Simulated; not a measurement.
C2H6INSi can be A, `N=C([SiH3])CI`, or B, `N/C=C\[SiH2]I`.

Gas-phase electronic energies from the program, PBE0-D4/def2-TZVP geometries. CCSD(T)/CBS adds triple-zeta CCSD(T) − MP2 to the extrapolated MP2 energy (def2 sets, frozen cores). DFT in def2-TZVPP. B3LYP here is the variant with VWN-RPA as its local correlation; programs differ in this. Elements past krypton have def2 core potentials. For I outer-core shells are correlated without core-valence functions, which leaves a few kJ/mol of doubt a bond. One conformer a species, not always the lowest.

(1) Which isomer does CCSD(T)/CBS put lower? Give the gap. (An estimate is asked.)

(2) Give E(B) − E(A) in kcal/mol with B3LYP, HF/def2-TZVPP, B3LYP-D4, B2PLYP, PBE0-D4, CCSD/def2-TZVPP, r2SCAN-D4. (Best estimate.)

Largest T1 diagnostic: 0.011.

Results:

(1) The program gave: B, by 36.8 kcal/mol.

(2) Computed: B3LYP -38.7, HF/def2-TZVPP -39.5, B3LYP-D4 -38.4, B2PLYP -37.9, PBE0-D4 -41.2, CCSD/def2-TZVPP -35.3, r2SCAN-D4 -40.9. None reverses the order clearly.

From PBE to PBE0 (25 % exact exchange), in def2-TZVPP and without D4, E(B) − E(A) moves by −1.9 kcal/mol. In def2-TZVPP, CCSD(T) changes the Hartree–Fock value by +4.9 kcal/mol (the triples alone add +0.7 kcal/mol) and MP2 changes it by +2.2 kcal/mol.

Wall-clock times of runs on species here (11 atoms): PBE0-D4/def2-TZVPP single point (2 runs), 4.6 to 4.7 s each; r2SCAN-D4/def2-TZVPP single point (2 runs), 6.5 to 7 s each; PBE0-D4/def2-TZVP relaxation (2 runs), 45 to 64 s each; CCSD(T)/def2-TZVPP single point (2 runs), 6.9 to 7.1 min each. They ran on 4 threads of Arm Neoverse V1. The hosts were shared, and the program was a development build.
